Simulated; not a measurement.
`O=CB(O)O` → B• + C• + 3 H• + 3 O•  (atomization)

Isolated molecules relaxed with PBE0-D4/def2-TZVP; ΔE leaves out vibrations. CCSD(T)/CBS adds triple-zeta CCSD(T) − MP2 to the extrapolated MP2 energy (def2 sets, frozen cores). This one scheme is used for every species, atoms too. Functionals use def2-TZVPP. HSE06 is defined as in plane-wave codes. Open shells (•) are unrestricted, without spin–orbit coupling. Spin–orbit coupling would lower the free atoms: a little for B, C, O. One conformer a species, not always the lowest.

(1) What is ΔE at CCSD(T)/CBS? (Best estimate.)

(2) What do these levels give: PBE-D4, BLYP-D4, B97M-V, HSE06-D4, ωB97M-V, PBE, BLYP, r2SCAN0, LC-ωPBE, HF/def2-SVP, HF/CBS(def2), MP2/CBS(def2)? (An estimate is asked.)

Largest T1 diagnostic among the species: 0.015.

## Answers

(1) The program gave: +3547.2 kJ/mol.

(2) The program gave: PBE-D4 3672.6, BLYP-D4 3580.5, B97M-V 3548.0, HSE06-D4 3553.1, ωB97M-V 3565.8, PBE 3660.7, BLYP 3553.5, r2SCAN0 3463.1, LC-ωPBE 3553.1, HF/def2-SVP 2529.0, HF/CBS(def2) 2488.8, MP2/CBS(def2) 3680.9 kJ/mol.

Leaving LDA and LC-ωPBE aside and taking each functional with its dispersion term where it has one, the values, not all of them listed here, spread over 297.5 kJ/mol, from BHLYP-D4 to PBE-D4. LDA lies +507.2 kJ/mol from PBE without D4, its usual overbinding. The D4 term adds +19.1 kJ/mol with B3LYP and +9.9 kJ/mol with PBE0; it sums over pairs of atoms, weighted by their polarisabilities, and B3LYP, whose exchange is more repulsive, gets the larger term.

B3LYP here is the variant with VWN-RPA as its local correlation; programs differ in this.

For atomizations the MP2-based limit and the directly extrapolated one differ by several kJ/mol either way, and by 10 to 25 for some Ge, Se and Sn compounds, so smaller differences from it don't rank the levels.

Wall-clock times of runs on species here (8 atoms): BLYP-D4/def2-TZVPP single point, 1.2 s; PBE-D4/def2-TZVPP single point, 1.5 s; PBE0-D4/def2-TZVPP single point, 1.8 s; B97M-V/def2-TZVPP single point, 4.3 s; PBE0-D4/def2-TZVP relaxation, 15 s; PBE0-D4/def2-TZVP vibrational analysis, 63 s. They ran on 2 threads of Intel Xeon 6975P-C. The hosts were shared with other jobs. The program was a development build.
